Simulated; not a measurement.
Input (RI-MP2/cc-pV(T+d)Z):
A basis named .json is the Basis Set Exchange file of that set.

Input:
```yaml
crystal:
  periodic: [false, false, false]
  atoms:
    - {symbol: C, position_ang: [-4.06834804, 0.65157986, -0.47401430]}
    - {symbol: C, position_ang: [-2.72132167, 0.88129974, 0.10542102]}
    - {symbol: C, position_ang: [-1.67423941, -0.16185244, -0.34448496]}
    - {symbol: C, position_ang: [-0.29639296, 0.09092053, 0.26564421]}
    - {symbol: C, position_ang: [0.73404759, -0.93779505, -0.18413080]}
    - {symbol: S, position_ang: [2.39172748, -0.73770259, 0.53930354]}
    - {symbol: C, position_ang: [2.93431776, 0.78024873, -0.28979660]}
    - {symbol: H, position_ang: [-4.33456915, 1.05582530, -1.44136018]}
    - {symbol: H, position_ang: [-4.75949498, -0.04171467, -0.01367984]}
    - {symbol: H, position_ang: [-2.35442827, 1.87417878, -0.17437676]}
    - {symbol: H, position_ang: [-2.77215046, 0.86011952, 1.19904782]}
    - {symbol: H, position_ang: [-1.60519927, -0.15045515, -1.43640218]}
    - {symbol: H, position_ang: [-2.02366300, -1.16119681, -0.06800314]}
    - {symbol: H, position_ang: [0.03893320, 1.09462323, -0.00994453]}
    - {symbol: H, position_ang: [-0.36250868, 0.07520695, 1.35669329]}
    - {symbol: H, position_ang: [0.82924186, -0.94375644, -1.27305194]}
    - {symbol: H, position_ang: [0.42312763, -1.94092224, 0.11516013]}
    - {symbol: H, position_ang: [3.96789154, 0.94880258, 0.00914249]}
    - {symbol: H, position_ang: [2.33995946, 1.64235783, 0.00966129]}
    - {symbol: H, position_ang: [2.89684065, 0.66376408, -1.37357480]}
basis:
  gaussian:
    orbitals: cc-pV_T+d_Z.json
    fitting: {mean_field: def2-universal-jkfit, correlation: cc-pVTZ-RIFIT.json}
magnetization: {spin_polarized: true, initial_magnetization: 1}
correlation: {method: mp2, electrons: outside_noble_gas}
```

Output:

```
Functional definition: HF
integrals: 0.91 GiB planned
812 factors; integrals over basis functions are off by at most 1.3e0 eV
1.08 GiB of device memory are held for the factors and their scratch space
mean field: 2.10 GiB planned
mean field evaluation 1: about -17202.4923 eV, gradient 2.8e1 eV
mean field evaluation 2: about -17206.7434 eV, gradient 1.0e1 eV
mean field evaluation 4: about -17207.4469 eV, gradient 8.4e-1 eV
mean field evaluation 8: about -17207.4577 eV, gradient 2.3e-6 eV
mean field -17207.45766019 eV, -632.3624053784 hartree, gradient 2.3e-6 eV, S^2 0.763277; 0 other end points of the search recorded, 0 dependent functions left out
11 core orbitals not correlated
998 factors; their error is unknown
reference -17207.45766019 eV, -632.3624053784 hartree; 22, 21 occupied and 368, 369 virtual orbitals, 998 factors
second order -32.59157944 eV of doubles, -0.00000000 eV of singles
Total energy: -17240.04923964 eV, -633.5601238316 hartree
```

It need not be the lowest isomer of its formula.
